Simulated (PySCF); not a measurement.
Ga(H)2(Me)(NH3) (CH8GaN), SMILES N.[CH3][GaH2] (of its parts, which are bonded in the computed structure), neutral, multiplicity 1.

The structure is a stationary point at B3LYP-D3(BJ)/def2-SVP. The structure was generated by enumeration; whether it is a known compound was not checked.

Two levels are set side by side: TDA-PBE/def2-SVPD (PySCF) and TDA-M06-2X/def2-SVPD (PySCF). Vertical, same geometry. The lowest singlet is HOMO→LUMO 100 % with PBE and HOMO→LUMO 93 % with the other functional; states are paired by order. Differences are taken from unrounded values.

```json
[
 {"quantity": "lowest singlet excitation (eV)", "TDA-PBE": "4.86"},
 {"quantity": "lowest triplet excitation (TDA) (eV)", "TDA-PBE": "4.78"},
 {"quantity": "first bright state (f over 0.05) (eV)", "TDA-PBE": "6.23"},
 {"quantity": "its oscillator strength", "TDA-PBE": "0.05"}
]
```

Task: These are the TDA-PBE values. What does TDA-M06-2X give? (An estimate is asked for; the answer gives what the named calculation found.)

Result: 
```
quantity                               TDA-M06-2X  TDA-PBE minus TDA-M06-2X
-------------------------------------  ----------  ------------------------
lowest singlet excitation (eV)               6.10                     -1.25
lowest triplet excitation (TDA) (eV)         5.99                     -1.21
first bright state (f over 0.05) (eV)        6.83                     -0.60
its oscillator strength                      0.08                     -0.03
```

Functionals without exact exchange tend to place singlet excitations lower, as here. Differences between two approximate levels are no errors against the true value.

Rough cost on one machine, each run with all the roots and properties that it gave: TDA-M06-2X against TDA-PBE about 7 times.
